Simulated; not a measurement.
Reactions of C$_{4}$H$_{9}$Al (`[CH3][AlH][CH]1CC1`).

Computed with an electronic-structure code on PBE0-D4/def2-TZVP structures; ΔE is electronic, products minus reactants. CCSD(T)/CBS adds triple-zeta CCSD(T) − MP2 to the extrapolated MP2 energy (def2 sets, frozen cores). This one scheme is used for every species. For Ge outer-core shells are correlated without core-valence functions, which leaves a few kJ/mol of doubt a bond. Scalar relativity is left out up to krypton. One conformer a species, not always the lowest.

Question: Order these by ΔE at CCSD(T)/CBS, lowest first. (Estimate.)
A. `[CH3][AlH][CH]1CC1` + H₂O → `OC1CC1` + `[CH3][AlH2]`
B. `[CH3][AlH][CH]1CC1` + `[CH3][GeH2][C]#N` → `[CH3][AlH][GeH2][CH3]` + `N#CC1CC1`
C. `[CH3][AlH][CH]1CC1` + `NBS` → `[CH3][AlH][BH]S` + `NC1CC1`
D. `[CH3][AlH][CH]1CC1` + H₂ → `[CH3][AlH2]` + `C1CC1`
E. `[CH3][AlH][CH]1CC1` + `N=C=O` → `[CH3][AlH][N]=C=O` + `C1CC1`
F. `[CH3][AlH][CH]1CC1` + H₂O → `[CH3][AlH][OH]` + `C1CC1`
G. `[CH3][AlH][CH]1CC1` + `C#CO` → `C#C[O][AlH][CH3]` + `C1CC1`
H. `[CH3][AlH][CH]1CC1` + `FCS` → `[CH3][AlH][S]CF` + `C1CC1`

Answer: G (-159.1 kJ/mol), E (-149.8 kJ/mol), F (-137.1 kJ/mol), H (-113.1 kJ/mol), D (-10.8 kJ/mol), B (+14.7 kJ/mol), A (+93.0 kJ/mol), C (+203.1 kJ/mol).

Largest T1 diagnostic: 0.018, for `N=C=O`.

Wall times of runs on species here (2 to 14 atoms): PBE0-D4/def2-TZVP relaxation (19 runs), 0.15 s to 1.8 min each; PBE0-D4/def2-TZVP vibrational analysis (16 runs), 0.15 s to 4.5 min each. They ran on 2 to 4 threads of various AMD EPYC, Arm Neoverse and Intel Xeon processors (where recorded). Some hosts were shared, so the times are rough. The program was a development build.
